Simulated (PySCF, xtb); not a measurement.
C4H12GaN2, SMILES [N](C)([Ga+][N](C)C)C, charge +1.

xtb with GFN2-xTB at its own geometry gives an orbital gap of 0.77 eV.

Coordinates come from a PBE-D3(BJ)/def2-SVP optimisation. The multiplicity is an assumed one; other spin states were not compared. The isomer is the one that the SMILES or the coordinates give; other isomers of the formula were not compared. Other conformers were not sampled.

Question: What does B3LYP/def2-SVP run with PySCF give? (An estimate is asked for; the answer gives what the named calculation found.)

Answer: gap 4.65 eV (levels -11.26 and -6.60 eV).
